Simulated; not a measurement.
Start from `NBC(N)S` and change one atom or group to get `BOC(N)S`.

PBE0-D4/def2-TZVP geometries, multiplicity 1. Each molecule was computed in one conformer, which needn't be the lowest.

| property | `NBC(N)S` |
| --- | --- |
| size of the dipole moment (B3LYP/def2-TZVPP) / D | 3.52 |
| HOMO energy (ωB97M-V/def2-TZVPP) / eV | -8.64 |
| size of the dipole moment (ωB97M-V/def2-TZVPP) / D | 3.57 |
| LUMO energy (B3LYP/def2-TZVPP) / eV | -0.18 |
| HOMO–LUMO gap (PBE/def2-TZVPP) / eV | 4.30 |
| HOMO–LUMO gap (B3LYP/def2-TZVPP) / eV | 6.01 |

**Question.** Give the same properties after the change, and the shifts. (Estimate.)

**Answer.** The calculation gave: 
```
                                          property  `BOC(N)S`  shift
  size of the dipole moment (B3LYP/def2-TZVPP) / D       1.27  -2.25
             HOMO energy (ωB97M-V/def2-TZVPP) / eV      -9.50  -0.86
size of the dipole moment (ωB97M-V/def2-TZVPP) / D       1.27  -2.30
               LUMO energy (B3LYP/def2-TZVPP) / eV      -0.98  -0.80
               HOMO–LUMO gap (PBE/def2-TZVPP) / eV       4.29  -0.01
             HOMO–LUMO gap (B3LYP/def2-TZVPP) / eV       6.02   0.01
```

Dipoles are sizes alone; their direction can turn.

B3LYP here is the variant with VWN-RPA as its local correlation; programs differ in this.

Positive LUMOs are unbound, so they and the gaps depend on the basis.

Wall times of runs on species here (11 to 12 atoms): PBE0-D4/def2-TZVPP single point (2 runs), 2.9 to 3.2 s each; B97M-V/def2-TZVPP single point, 9.5 s; wB97M-V/def2-TZVPP single point (2 runs), 11 to 12 s each; PBE0-D4/def2-TZVP relaxation (2 runs), 23 to 43 s each; PBE0-D4/def2-TZVP vibrational analysis, 2.5 min. They ran on 4 threads of Arm Neoverse V1 (where recorded). Some hosts were shared, and the program was a development build.
